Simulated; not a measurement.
Values are calculated unless marked as measured or tabulated.
Species: the berkelium ion Bk3+. Configuration: [Rn] 5f8.

Level of theory: scalar-relativistic Kohn-Sham, SOGGA, spin-polarised, spherical densities, finite nucleus; open shells are filled with parallel spins first (spin-orbit coupling, left out, can overturn this in heavy ions); Fermi nuclear charge, rms radius 5.82 fm (estimated from 0.836 A^(1/3) + 0.57 fm) (a radial shooting solver on a logarithmic mesh with Libxc functionals).

Energy parts (eV):
| part | energy |
|---|---|
| total | -871810.07 |
| kinetic | 1048331.92 |
| electron-nucleus | -2225714.39 |
| Hartree | 319474.69 |
| exchange-correlation | -13902.28 |

Orbitals (lengths in bohr, moments of r in powers of bohr; <r^-3> diverges for s and p1/2; r(max) is where P^2 peaks):
| orbital | occ. | eigenvalue (eV) | r(max) | <r^-3> |
|---|---|---|---|---|
| 1s up | 1 | -132045.2 | 0.007363 | - |
| 1s down | 1 | -132045.2 | 0.007363 | - |
| 2s up | 1 | -25228.29 | 0.04445 | - |
| 2s down | 1 | -25228.26 | 0.04445 | - |
| 2p up | 3 | -20566.64 | 0.03858 | 59670 |
| 2p down | 3 | -20566.61 | 0.03858 | 59670 |
| 3s up | 1 | -6498.763 | 0.1263 | - |
| 3s down | 1 | -6498.005 | 0.1263 | - |
| 3p up | 3 | -5220.386 | 0.1303 | 14780 |
| 3p down | 3 | -5219.589 | 0.1303 | 14780 |
| 3d up | 5 | -4197.144 | 0.1068 | 1561 |
| 3d down | 5 | -4196.510 | 0.1068 | 1561 |
| 4s up | 1 | -1726.828 | 0.2803 | - |
| 4s down | 1 | -1726.318 | 0.2804 | - |
| 4p up | 3 | -1309.918 | 0.3022 | 3998 |
| 4p down | 3 | -1309.474 | 0.3022 | 3996 |
| 4d up | 5 | -920.6929 | 0.3047 | 389.0 |
| 4d down | 5 | -920.1999 | 0.3047 | 388.9 |
| 4f up | 7 | -519.6266 | 0.2618 | 88.89 |
| 4f down | 7 | -518.8764 | 0.2619 | 88.88 |
| 5s up | 1 | -414.9327 | 0.5746 | - |
| 5s down | 1 | -412.5398 | 0.5738 | - |
| 5p up | 3 | -282.7982 | 0.6412 | 1002 |
| 5p down | 3 | -279.7467 | 0.6400 | 1011 |
| 5d up | 5 | -151.9516 | 0.7180 | 81.22 |
| 5d down | 5 | -148.3538 | 0.7159 | 82.00 |
| 5f up | 7 | -33.1661 | 0.8907 | 9.572 |
| 5f down | 1 | -29.6282 | 0.8894 | 9.344 |
| 6s up | 1 | -83.5639 | 1.205 | - |
| 6s down | 1 | -80.2648 | 1.209 | - |
| 6p up | 3 | -51.5215 | 1.445 | 166.0 |
| 6p down | 3 | -49.1034 | 1.460 | 157.4 |

The highest occupied level is 5f down at -29.628 eV. Summed over all electrons, <r^2> = 49.62 bohr^2, which gives a Langevin (diamagnetic) susceptibility term of -39.3 x 10^-6 cm^3/mol. The spin density at the nucleus is -19.54 e/bohr^3 (1s 0.05, 2s -3.60, 3s -21.70, 4s 18.90, 5s -80.36, 6s 67.17).

The calculation behind this took 0.33 s of wall time on one thread (processor not recorded).
